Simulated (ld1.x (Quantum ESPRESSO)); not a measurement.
**Zr PAW: all-electron and pseudo phase curves**

ld1.x (Quantum ESPRESSO) 7.5 input, shortened:

```
&input
   title='Zr', zed=40., rel=1, dft='PZ', iswitch=3,
   config='[Kr] 4d2 5s2 5p0'
 /
 &inputp
   pseudotype=3, lpaw=.true., tm=.true., lloc=-1, rcloc=2.65,
   nlcc=.true., new_core_ps=.true., rcore=2.30,
   which_augfun='PSQ', rmatch_augfun_nc=.true.
 /
6
5S  1  0   2.00   0.00  2.90  3.10  0.0
5S  1  0   0.00   1.70  2.90  3.10  0.0
5P  2  1   0.00   0.00  3.05  3.20  0.0
5P  2  1   0.00   3.80  3.05  3.20  0.0
4D  3  2   2.00   0.00  2.30  3.05  0.0
4D  3  2   0.00   2.50  2.30  3.05  0.0
 &test
   configts(1)='4d2 5s2 5p0'
 /
```

The phase is arctan(r·u′/u) with u = r·R(r), unwrapped; energies in Ry, scanned from -2 to 5 Ry. A pole is an energy at which the radial function vanishes at the test radius. The pseudo phase is shifted by a multiple of π to meet the all-electron one at the reference energy, and phase errors are pseudo minus all-electron; the curves can meet again beyond the range given. Levels narrower than the energy grid can be missing from the lists of poles.

| channel | radius (bohr) | reference energy (Ry) | poles, all-electron | poles, pseudo | unbroken range about the reference energy with phases within 0.05 rad | phase error 1 Ry above the reference energy (rad) |
| --- | --- | --- | --- | --- | --- | --- |
| s | 3.51 | -0.34 | 0.73 | 0.73 | the whole range | -0.000 |
| p | 3.51 | -0.11 | 1.51 | 1.46 | below 4.7 | -0.009 |
| d | 3.51 | -0.27 | -0.06, 3.06 | -0.06, 3.04 | below 1.0 | -0.018 |

Phases in the s channel:

```tsv
E (Ry)	all-electron	pseudo
-2.00	1.323	1.323
-1.52	1.261	1.260
-1.04	1.119	1.118
-0.56	0.502	0.502
-0.08	-1.136	-1.136
0.40	-1.480	-1.480
0.88	-1.600	-1.600
1.36	-1.682	-1.683
1.84	-1.777	-1.778
2.32	-1.962	-1.962
2.80	-2.733	-2.753
3.28	-4.174	-4.198
3.76	-4.483	-4.498
4.24	-4.590	-4.603
4.72	-4.647	-4.661
```

Timing: the calculation behind this needed 2.7 s on one thread (processor not recorded).
